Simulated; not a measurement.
Total energies of C₄H₉FGeSi (`[CH3][GeH2][C]#C[SiH](C)F`).

```xyz
16

C    -1.267   -2.348   -1.865
Ge   -2.059   -0.604   -1.519
C    -0.903    0.380   -0.360
C    -0.164    0.990    0.386
Si    0.984    1.895    1.472
C     2.475    0.868    1.853
F     0.220    2.237    2.836
H    -1.913   -2.930   -2.523
H    -1.136   -2.890   -0.928
H    -0.294   -2.227   -2.341
H    -2.219    0.210   -2.813
H    -3.419   -0.730   -0.816
H     1.339    3.184    0.834
H     3.015    0.634    0.932
H     3.154    1.402    2.522
H     2.187   -0.072    2.328
```

The species carries charge 0 and has multiplicity 1. Correlated methods include outer-core shells of Ge, which these sets cover unevenly. Scalar relativity is left out up to krypton. The structure was optimised at the PBE0-D4/def2-TZVP level. Basis def2-TZVPP, the Gaussian-basis code of the program.

RPA on PBE orbitals: Hartree–Fock energy of these orbitals -2620.52674 Eh, correlation -2.07280 Eh (frozen core).

```json
{"functional": "r2SCAN0", "energy without D4 (Eh)": "-2624.10900", "D4 term (kJ/mol)": "-10.6"}
{"functional": "LC-ωPBE", "energy without D4 (Eh)": "-2623.80474", "D4 term (kJ/mol)": "–"}
```

Task: Give the same for LDA (SPW92), PBE, revPBE, BLYP, r2SCAN, B97M-V, PBE0, B3LYP, r2SCANh, HSE06 (plane-wave form), BHLYP, CAM-B3LYP, ωB97X-V, ωB97M-V, B2PLYP, PBE-QIDH. (Best estimate.)

Result: the program gave:
| functional | energy without D4 (Eh) | D4 term (kJ/mol) |
| --- | --- | --- |
| LDA (SPW92) | -2617.87781 | – |
| PBE | -2623.54525 | -34.3 |
| revPBE | -2624.02359 | -98.4 |
| BLYP | -2624.29430 | -73.9 |
| r2SCAN | -2624.16041 | -9.0 |
| B97M-V | -2623.84629 | – |
| PBE0 | -2623.65347 | -29.3 |
| B3LYP | -2624.41160 | -55.0 |
| r2SCANh | -2624.13906 | -9.6 |
| HSE06 (plane-wave form) | -2623.63359 | -27.5 |
| BHLYP | -2624.18179 | -43.1 |
| CAM-B3LYP | -2624.34753 | -30.0 |
| ωB97X-V | -2624.01976 | – |
| ωB97M-V | -2624.09109 | – |
| B2PLYP | -2623.65152 | – |
| PBE-QIDH | -2623.21370 | – |

B3LYP takes the VWN-RPA correlation (the form of Gaussian; ORCA's B3LYP/G). HSE06 is the plane-wave form, built on full-range PBE exchange. The double hybrids freeze the cores in their second-order part.

LC-ωPBE has ω = 0.4 bohr⁻¹.

Wall-clock times of runs on this molecule (16 atoms): LC-wPBE/def2-TZVPP single point, 6.6 s; PBE0-D4/def2-TZVPP single point, 8.1 s; wB97X-V/def2-TZVPP single point, 9.5 s; B97M-V/def2-TZVPP single point, 10 s; PBE0-D4/def2-TZVP relaxation, 36 s; PBE0-D4/def2-TZVP vibrational analysis, 5.2 min. They ran on one NVIDIA H100 GPU, with 3 threads (processor not recorded). Some GPUs were shared, so the times are rough. The program was a development build.
